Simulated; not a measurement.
Reaction (substitution at a C–O bond): `[NH2][SnH2][CH2]O` + NH₃ → `N[CH2][SnH2][NH2]` + H₂O

Computed with an electronic-structure code on PBE0-D4/def2-TZVP structures; ΔE is electronic, products minus reactants. CBS: MP2 limit from def2 TZ/QZ plus the TZ coupled-cluster correction, frozen cores. This one scheme is used for every species. Functionals use def2-TZVPP. B3LYP here is the variant with VWN-RPA as its local correlation; programs differ in this. def2 core potentials past Kr. For Sn outer-core shells are correlated without core-valence functions, which leaves a few kJ/mol of doubt a bond. Each species was taken in one conformer, which may not be the lowest.

CCSD(T)/CBS gives -25.1 kJ/mol.

**Question.** Another level gave -23.9 kJ/mol. Which?
A. B3LYP/def2-TZVPP
B. BLYP/def2-TZVPP
C. B2PLYP/def2-TZVPP
D. SCS-MP2/def2-TZVPP

**Answer.** D. SCS-MP2/def2-TZVPP -23.9, B3LYP -13.1, B2PLYP -17.9, BLYP -8.4 kJ/mol.

Largest T1 diagnostic among the species: 0.012.

From r2SCAN to r2SCAN0 (25 % exact exchange), in def2-TZVPP and without D4, ΔE moves by −4.0 kJ/mol. The D4 term adds −4.0 kJ/mol with B3LYP and −2.2 kJ/mol with PBE0; it sums over pairs of atoms, weighted by their polarisabilities, and B3LYP, whose exchange is more repulsive, gets the larger term. Leaving LDA and LC-ωPBE aside and taking each functional with its dispersion term where it has one, the values, not all of them listed here, spread over 10.5 kJ/mol, from PBE-QIDH to BLYP-D4. LDA lies −4.9 kJ/mol from PBE without D4.

CCSD(T)/CBS has its own doubt, a few kJ/mol and more with outer-core shells, so smaller differences from it don't rank the levels.

Wall-clock times of runs on species here (3 to 12 atoms): BLYP-D4/def2-TZVPP single point (4 runs), 0.2 to 2.4 s each; LC-wPBE/def2-TZVPP single point (3 runs), 0.75 to 2.8 s each; PBE0-D4/def2-TZVP relaxation (4 runs), 0.8 to 40 s each; CCSD(T)/def2-TZVPP single point (4 runs), 0.3 s to 4.4 min each. They ran on 2 to 4 threads of AMD EPYC 7R13 or Arm Neoverse V2 (where recorded). Some hosts were shared, and the program was a development build.
